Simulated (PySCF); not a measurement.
Method: PBE-D3(BJ)/def2-TZVP // B3LYP-D3(BJ)/def2-TZVP run with PySCF. Isolated molecules, 0 K electronic values unless said otherwise. One relaxed conformer stands for a flexible species; it need not be the lowest. Excitations are Tamm–Dancoff values on a coarser integration grid. The basis has no diffuse functions, so Rydberg states are missing or too high.

Reference species (SMILES): `CC(=O)C#N` (neutral, multiplicity 1).

- S1 excitation (TDA): 3.75 eV
- S1 oscillator strength: 0.000
- HOMO: -7.07 eV

After one change: the S1 excitation (TDA) drops by 1.45 eV; the S1 oscillator strength hardly moves; the HOMO goes up by 1.17 eV.

Name the change that produced these shifts. The new species is one of these.
A. `CC(=O)C=O` (O–C–C–O torsion 180°)
B. `[C-]#[N+]C(C)=O`
C. `C=CC(C)=O` (C–C–C–O torsion 0°)
D. `BC(C)=O`

A, `CC(=O)C=O` (O–C–C–O torsion 180°)
